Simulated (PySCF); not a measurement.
C6H7, charge +1, singlet, at a GFN2-xTB geometry (a state made from the parent by changing its charge). Base run: PySCF with MP2/3-21G.

PySCF was given this input:
```python
from pyscf import gto, scf, mp

mol = gto.Mole()
mol.atom = '''
    C     0.531290   -1.140620    0.275568
    C    -0.725864   -1.298261    0.379443
    C    -1.343093   -0.041482   -0.324324
    C    -0.513994    1.220361   -0.059620
    C     0.961513    1.013355   -0.156204
    C     1.511957   -0.211013    0.034081
    H    -1.367810   -2.068458    0.758347
    H    -1.429983   -0.246215   -1.394933
    H    -2.345745    0.051751    0.096016
    H    -0.824442    1.996258   -0.762503
    H    -0.714257    1.603409    0.950861
    H     1.596780    1.845881   -0.426052
    H     2.554602   -0.436661   -0.115393
'''
mol.basis = '3-21g'
mol.charge = 1
mol.spin = 0
mol.verbose = 4
mol.build()

mf = scf.RHF(mol)
mf.kernel()

pt = mp.MP2(mf)
pt.kernel()
print('E(MP2) = %.10f' % pt.e_tot)
```

Variants of this job, named by their change:

| change | ΔE vs base (mEh) | MP2 correlation (Eh) | basis functions | core-seconds (rough) |
|---|---|---|---|---|
| base | 0.000 | -0.52607 | 68 | 2 |
| method = ccsd(t) | -73.813 | -0.52607 | 68 | 20 |
| cart = on | 0.000 | -0.52607 | 68 | 1 |
| frozen = 5 | 8.376 | -0.51770 | 68 | 1 |
| frozen = 6 | 10.073 | -0.51600 | 68 | 1 |
| method = cisd | ___ | - | 68 | 8 |
| frozen = 7 | 47.260 | -0.47881 | 68 | 1 |
| density fitting = JK and correlation | 0.208 | -0.52592 | 68 | 0.6 |
| method = ccsd | ___ | -0.52607 | 68 | 10 |

### Question
What belongs in the gaps?

### Answer

- method = cisd, ΔE vs base (mEh): 44.955
- method = ccsd, ΔE vs base (mEh): -50.905
